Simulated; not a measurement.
Reaction (isomerisation): `NC1=C[SiH]1Cl` → `C=C1N[SiH]1Cl`

Gas-phase electronic energies from the program, PBE0-D4/def2-TZVP geometries. CBS: MP2 limit from def2 TZ/QZ plus the TZ coupled-cluster correction, frozen cores. DFT in def2-TZVPP. B3LYP here is the variant with VWN-RPA as its local correlation; programs differ in this. One conformer a species, not always the lowest.

Problem. Is it downhill or uphill in electronic energy at CCSD(T)/CBS, and by how much? (Estimate.)

Solution. Computed: Downhill: ΔE = -0.03 eV.

Problem. What do these levels give: ωB97M-V, B3LYP, MP2/def2-TZVPP, SCS-MP2/def2-TZVPP, MP2/def2-QZVPP, HF/CBS(def2)? (Estimate.)

Solution. Computed: ωB97M-V 0.00, B3LYP -0.04, MP2/def2-TZVPP -0.01, SCS-MP2/def2-TZVPP -0.04, MP2/def2-QZVPP -0.01, HF/CBS(def2) 0.02 eV.

Largest T1 diagnostic among the species: 0.013.

In def2-TZVPP, CCSD(T) changes the Hartree–Fock value by −0.07 eV (the triples alone add −0.01 eV) and MP2 changes it by −0.04 eV. From PBE to PBE0 (25 % exact exchange), in def2-TZVPP and without D4, ΔE moves by +0.04 eV.

Wall times of runs on species here (9 atoms): PBE0-D4/def2-TZVPP single point (2 runs), 2.1 to 2.7 s each; PBE0-D4/def2-TZVP vibrational analysis, 2.3 min. They ran on 4 threads of Arm Neoverse V2 or Intel Xeon Platinum 8488C (where recorded). Some hosts were shared with other jobs. The program was a development build.
